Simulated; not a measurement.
Values are calculated unless marked as measured or tabulated.
All-electron atom: neutral fermium in [Rn] 5f11 7s2 7p1 (not the ground configuration).

Level of theory: scalar-relativistic Kohn-Sham, BLYP, spin-polarised, spherical densities, point nucleus; open shells are filled with parallel spins first (spin-orbit coupling, left out, can overturn this in heavy ions) (a radial shooting solver on a logarithmic mesh with Libxc functionals).

Energy parts (Ry):
total: -69469.7122
kinetic: 85387.1767
electron-nucleus: -179227.4487
Hartree: 25474.3814
exchange-correlation: -1103.8216

Orbitals (lengths in bohr, moments of r in powers of bohr; <r^-3> diverges for s and p1/2; r(max) is where P^2 peaks):
orbital  occ.  eigenvalue (Ry)    r(max)       <r^4>  <r^-3>
1s up       1        -10511.27  0.006887   1.227e-07       -
1s down     1        -10511.27  0.006887   1.227e-07       -
2s up       1        -2031.461   0.04214  0.00001610       -
2s down     1        -2031.459   0.04214  0.00001610       -
2p up       3        -1628.317   0.03708  0.00001624   68450
2p down     3        -1628.316   0.03708  0.00001624   68450
3s up       1        -526.5198    0.1201   0.0005670       -
3s down     1        -526.4873    0.1201   0.0005669       -
3p up       3        -416.8883    0.1253   0.0007309   17170
3p down     3        -416.8535    0.1253   0.0007308   17170
3d up       5        -334.7878    0.1029   0.0005719    1750
3d down     5        -334.7602    0.1029   0.0005718    1750
4s up       1        -140.7788    0.2665     0.01099       -
4s down     1        -140.7576    0.2665     0.01100       -
4p up       3        -105.1543    0.2895     0.01611    4717
4p down     3        -105.1368    0.2895     0.01610    4716
4d up       5        -73.88182    0.2919     0.01978   445.4
4d down     5        -73.86227    0.2919     0.01977   445.4
4f up       7        -42.25727    0.2496     0.02009   102.8
4f down     7        -42.22612    0.2496     0.02006   102.8
5s up       1        -32.80413    0.5423      0.1787       -
5s down     1        -32.70729    0.5419      0.1781       -
5p up       3        -21.39617    0.6084      0.3059    1219
5p down     3        -21.27339    0.6078      0.3048    1223
5d up       5        -10.68622    0.6780      0.5857   96.81
5d down     5        -10.54635    0.6772      0.5853   97.16
6s up       1         -4.96287     1.132       4.188       -
6s down     1         -4.84719     1.134       4.278       -
6p up       3         -2.28277     1.377       11.56   189.0
6p down     3         -2.20413     1.384       12.00   184.0
5f up       7         -0.94882    0.8200       4.138   12.00
5f down     4         -0.81753    0.8199       4.573   11.84
7s up       1         -0.46393     2.930       278.1       -
7s down     1         -0.43597     2.932       282.1       -
7p up       1         -0.13975     4.338        1698   11.72
7p down     0         -0.11351     4.400        2051   11.15

The highest occupied level is 7p up at -1.901 eV. Summed over all electrons, <r^2> = 107.8 bohr^2, which gives a Langevin (diamagnetic) susceptibility term of -85.4 x 10^-6 cm^3/mol. Spin moment in Bohr magnetons: 4.

The run behind this took 0.61 s of wall time on one thread (processor not recorded).
